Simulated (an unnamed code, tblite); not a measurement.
Cost and result up the ladder for trans-[CoCl2(en)2]+ (C4H16Cl2CoN4⁺) (27 atoms). Total charge 1; singlet. Geometry: r2SCAN-D4/def2-SVP.

```xyz
27

Co    0.0000    0.0000    0.0000
Cl    0.3710   -1.6618   -1.4588
Cl   -0.3710    1.6617    1.4590
N     1.1296    1.1944   -1.0706
C     2.4330    1.3545   -0.3798
C     2.8051   -0.0037    0.1737
N     1.6413   -0.4799    0.9615
H     1.2605    0.7450   -1.9848
H     0.6990    2.1123   -1.2144
H     3.2082    1.7447   -1.0587
H     2.2820    2.0789    0.4353
H     2.9632   -0.7262   -0.6416
H     3.7199    0.0420    0.7863
H     1.6059   -0.0060    1.8721
H     1.7194   -1.4887    1.1191
N    -1.1302   -1.1919    1.0728
C    -2.5503   -0.8298    0.8404
C    -2.6879   -0.5210   -0.6345
N    -1.6407    0.4774   -0.9638
H    -0.9468   -2.1501    0.7514
H    -0.9174   -1.1344    2.0728
H    -3.2324   -1.6363    1.1538
H    -2.7610    0.0647    1.4466
H    -2.4843   -1.4173   -1.2403
H    -3.6957   -0.1503   -0.8814
H    -1.9197    1.4109   -0.6385
H    -1.5010    0.5110   -1.9776
```

The unnamed code on 2 threads of AMD EPYC 7R13 on a shared host and a share (18 GiB) of an NVIDIA H100 80GB HBM3; xTB runs through tblite. Times are rough, summed over both states, and most runs start from the orbitals of an earlier one. No level here is sound enough to serve as a yardstick. The other state is a doublet.

The xTB rows come from tblite. Single mean-field runs in def2-TZVP are fitted with def2-universal-jkfit. HOMO above LUMO, or a gap near zero within one spin, warns that the state may not be the lowest or that an electron is smeared out.

Run but left out: HF/def2-TZVP (singlet: restricted singlet, unstable towards broken spin symmetry).

Raw xTB energies of ions are shifted by several eV.

| level | functions | wall time |
| --- | --- | --- |
| GFN2-xTB | 75 | - |
| GFN1-xTB | 91 | - |
| PBE-D4/def2-TZVP (with forces) | 463 | 7.9 s |
| PBE0-D4/def2-TZVP | 463 | 8.3 s |
| B97M-V/def2-TZVP | 463 | 14 s |
| r2SCAN-D4/def2-TZVP | 463 | 15 s |
| r2SCANh-D4/def2-TZVP (with forces) | 463 | 17 s |

(1) Estimate what each level gives for the vertical IE (eV).

## Answers

(1) 
```json
{"level": "GFN2-xTB", "vertical IE (eV)": "16.02", "remarks": "–"}
{"level": "GFN1-xTB", "vertical IE (eV)": "17.75", "remarks": "–"}
{"level": "PBE-D4/def2-TZVP (with forces)", "vertical IE (eV)": "11.73", "remarks": "gap within one spin near zero (+2 doublet), restricted SCF unstable in HF (+1 singlet)"}
{"level": "PBE0-D4/def2-TZVP", "vertical IE (eV)": "12.48", "remarks": "restricted SCF unstable in HF (+1 singlet)"}
{"level": "B97M-V/def2-TZVP", "vertical IE (eV)": "12.34", "remarks": "restricted SCF unstable in HF (+1 singlet)"}
{"level": "r2SCAN-D4/def2-TZVP", "vertical IE (eV)": "12.01", "remarks": "restricted SCF unstable in HF (+1 singlet)"}
{"level": "r2SCANh-D4/def2-TZVP (with forces)", "vertical IE (eV)": "12.29", "remarks": "restricted SCF unstable in HF (+1 singlet)"}
```
